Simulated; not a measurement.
Question: The mean radii <r> (bohr) of the occupied orbitals of an atom or ion are listed with their occupations. Calculated with a radial shooting solver on a logarithmic mesh with Libxc functionals: scalar-relativistic Kohn-Sham, SCAN, spin-polarised, spherical densities, finite nucleus; meta-GGA in the generalised Kohn-Sham scheme; Fermi nuclear charge, rms radius of each element as measured or else 0.836 A^(1/3) + 0.57 fm.

orbital  occ.       <r>
1s          2  0.009808
2s          2   0.04117
2p          6   0.04155
3s          2    0.1075
3p          6    0.1172
3d         10    0.1083
4s          2    0.2294
4p          6    0.2574
4d         10    0.2661
4f         14    0.2528
5s          2    0.4540
5p          6    0.5241
5d         10    0.5909
6s          2    0.9310
5f         14    0.7088
6p          6     1.170
7s          2     2.470
6d         10     1.750

Name the element and its charge. Open shells, if any, are filled with parallel spins first.

Answer: Z = 112, copernicium, charge 0: Cn in [Rn] 5f14 6d10 7s2. The 1s radius gives Z: for a bare nucleus <r> = (2 gamma + 1)/(2Z) with gamma = sqrt(1 - (Z/c)^2), 0.009609 bohr for Z = 112, and screening makes it slightly larger (0.009808 here). The occupations add up to 112, and the charge is Z minus that.

The calculation behind this took 3.7 s of wall time on one thread (processor not recorded).
